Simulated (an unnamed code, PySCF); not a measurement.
Gas-phase reaction 2 R1 → P1, each structure at its B3LYP-D3(BJ)/def2-TZVP stationary point, reached from a drawn start (curvature not checked).
R1: H2 (SMILES [H][H]), charge 0, multiplicity 1.
P1, H4 (SMILES [H][H].[H][H]) (charge 0, multiplicity 1):
```xyz
4

H      0.0000     0.0000    -2.2119
H      0.0000     0.0000    -1.4679
H      0.0000     0.0000     1.4679
H      0.0000     0.0000     2.2119
```

P less R. No zero-point or thermal terms. One arrangement of each flexible species, with no search for the lowest. No counterpoise correction.

CBS: X⁻³ extrapolation of the correlation energy, Hartree–Fock from the larger set.

The values were computed with the unnamed code (Gaussian basis) for Hartree–Fock, density functionals and correlated methods; PySCF for the D3/D4 terms. All values are computed, each at the level named.

PBE/def2-TZVPPD gives -0.08 kcal/mol for the reaction energy.

Task: Where do these levels fall relative to PBE: PBE-D3(BJ)/def2-TZVPPD, r2SCAN/def2-TZVPPD, PBE0/def2-TZVPPD, wB97M-V/def2-TZVPPD, B2PLYP/def2-TZVPPD, MP2/CBS(aug-cc-pVTZ, aug-cc-pVQZ), CCSD(T)/CBS(aug-cc-pVTZ, aug-cc-pVQZ).

Result: PBE-D3(BJ)/def2-TZVPPD -0.07; r2SCAN/def2-TZVPPD 0.22; PBE0/def2-TZVPPD 0.05; wB97M-V/def2-TZVPPD 0.05; B2PLYP/def2-TZVPPD 0.14; MP2/CBS(aug-cc-pVTZ, aug-cc-pVQZ) 0.07; CCSD(T)/CBS(aug-cc-pVTZ, aug-cc-pVQZ) 0.05 kcal/mol. 6 of 7 lie above PBE; the widest gap is to r2SCAN/def2-TZVPPD.

The unnamed code is a quantum-chemistry and plane-wave program.
